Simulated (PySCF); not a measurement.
An unknown gives this computed stick spectrum. The calculation used TDDFT wB97X-D/def2-SVPD, vertical, gas phase, core orbitals frozen in the response in PySCF. Geometries: PBE0-D3(BJ)/def2-SVP, one conformer each. The highest level found (8.15 eV, f 0.0007 so far) is left out, since the window may have cut off a degenerate partner.

```tsv
state	E (eV)	f	main configurations (H = HOMO, L = LUMO)
S1	7.39	0.058	H-2→L (78%)
S2	7.42	0.037	H-2→L+1 (76%)
S3	7.44	0.048	H-2→L+2 (85%)
S4	7.50	0.066	H-1/H→L (≥68%)
S5	7.51	0.052	H-1/H→L (≥76%), H-1/H→L+3 (≥8%)
S6	7.62	0.0093	H-1/H→L+1 (≥73%), H-1/H→L+2 (≥8%)
S7	7.64	0.015	H-1/H→L+2 (≥64%), H-1/H→L+1 (≥24%)
S8	7.64	0.0042	H-1/H→L+1 (≥60%), H-1/H→L+2 (≥16%)
S9	7.66	0.0003	H-1/H→L+2 (≥78%), H-1/H→L+1 (≥11%)
```

Triplets computed (Tamm–Dancoff): 6.70, 6.71, 7.20 eV.

Orbital energies (eV): HOMO-3 -11.62, HOMO-2 -9.74, HOMO-1 -9.70, HOMO -9.69, LUMO 1.69, LUMO+1 2.19, LUMO+2 2.21.

Task: Which structure fits?
A. `CB(C)(C)<-P`
B. `CC(C)BP[SiH3]`
C. `CN(C)BP[SiH3]`

Result: A. Its S1, at 7.39 eV, is the highest among the candidates; the nearest of the others has S1 at 5.49 eV. S1 is HOMO-2→LUMO (78%). Löwdin shares by element: HOMO (one of a set within 0.03 eV) carbon 52%, boron 24% (atoms not listed hold the other 24%); LUMO hydrogen 22% or more, boron 21%, phosphorus 20% (atoms not listed hold the other 37%). At the same level the other candidates give, for their lowest levels:
- `CN(C)BP[SiH3]`: 5.49 eV (f 0.050); 6.38 eV (f 0.027); 6.52 eV (f 0.262); 6.72 eV (f 0.084); 6.95 eV (f 0.050); T1 4.86 eV; HOMO -8.62, LUMO 1.30 eV
- `CC(C)BP[SiH3]`: 4.95 eV (f 0.078); 5.72 eV (f 0.004); 5.95 eV (f 0.085); 6.41 eV (f 0.028); 6.73 eV (f 0.080); T1 3.99 eV; HOMO -8.99, LUMO 0.39 eV

Orbitals of the list HOMO-3 to LUMO+2 that lie within 0.01 eV of each other are written together with a slash and their weights summed (≥ marks a lower bound); for degenerate orbitals outside that list single weights are arbitrary.

Run times: 3 timed runs behind this (TDDFT wB97X-D/def2-SVPD; inputs of 17 to 18 atoms) took 42 s to 2.8 min of wall time each, on one thread of Arm Neoverse V1 (where recorded). Some hosts were shared with other jobs.
